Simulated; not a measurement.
In+, 48 electrons, occupied as [Kr] 4d10 5s1.5 5p0.5 (fractional occupations, a model configuration).

All-electron calculation, scalar-relativistic Kohn-Sham, PBE, spin-polarised, spherical densities, finite nucleus; open shells are filled with parallel spins first (spin-orbit coupling, left out, can overturn this in heavy ions); Fermi nuclear charge, rms radius 4.6156 fm. Program: a radial shooting solver on a logarithmic mesh with Libxc functionals.

Energy parts (eV):
| part | energy |
|---|---|
| total | -160035.178 |
| kinetic | 166797.593 |
| electron-nucleus | -386558.536 |
| Hartree | 64060.512 |
| exchange-correlation | -4334.747 |

Orbitals (lengths in bohr, moments of r in powers of bohr; r(max) is where P^2 peaks):
| orbital | occ. | eigenvalue (eV) | <r> | <1/r> | r(max) |
|---|---|---|---|---|---|
| 1s up | 1 | -27761.07 | 0.02971 | 51.85 | 0.01922 |
| 1s down | 1 | -27761.05 | 0.02971 | 51.85 | 0.01922 |
| 2s up | 1 | -4163.695 | 0.1285 | 11.82 | 0.1086 |
| 2s down | 1 | -4163.690 | 0.1285 | 11.82 | 0.1086 |
| 2p up | 3 | -3738.091 | 0.1122 | 11.38 | 0.08692 |
| 2p down | 3 | -3738.080 | 0.1122 | 11.38 | 0.08692 |
| 3s up | 1 | -796.7906 | 0.3486 | 4.182 | 0.3155 |
| 3s down | 1 | -796.7713 | 0.3486 | 4.182 | 0.3155 |
| 3p up | 3 | -657.3958 | 0.3471 | 3.982 | 0.3088 |
| 3p down | 3 | -657.3755 | 0.3471 | 3.982 | 0.3088 |
| 3d up | 5 | -440.9664 | 0.3244 | 3.753 | 0.2582 |
| 3d down | 5 | -440.9499 | 0.3243 | 3.753 | 0.2582 |
| 4s up | 1 | -127.9323 | 0.8482 | 1.633 | 0.7698 |
| 4s down | 1 | -127.8950 | 0.8480 | 1.633 | 0.7699 |
| 4p up | 3 | -86.4206 | 0.9221 | 1.476 | 0.8161 |
| 4p down | 3 | -86.3689 | 0.9214 | 1.477 | 0.8161 |
| 4d up | 5 | -26.9227 | 1.179 | 1.138 | 0.9315 |
| 4d down | 5 | -26.7441 | 1.172 | 1.144 | 0.9306 |
| 5s up | 1 | -15.8021 | 2.464 | 0.5196 | 2.108 |
| 5s down | 0.5 | -14.9743 | 2.464 | 0.5212 | 2.095 |
| 5p up | 0.5 | -9.1908 | 3.134 | 0.4032 | 2.611 |
| 5p down | 0 | -8.3723 | 3.162 | 0.4001 | 2.621 |

The highest occupied level is 5p up at -9.191 eV. The spin density at the nucleus is 16.73 e/bohr^3 (1s 0.04, 2s 0.05, 3s 0.00, 4s -0.02, 5s 16.66). The density falls to 0.001 e/bohr^3 at r = 4.11 bohr. Spin moment in Bohr magnetons: 1. Summed over all electrons, <r^2> = 42.48 bohr^2, which gives a Langevin (diamagnetic) susceptibility term of -33.6 x 10^-6 cm^3/mol. The electron density at the nucleus is 1.795e+05 e/bohr^3 (large components only).

The calculation behind this took 0.21 s of wall time on one thread (processor not recorded).
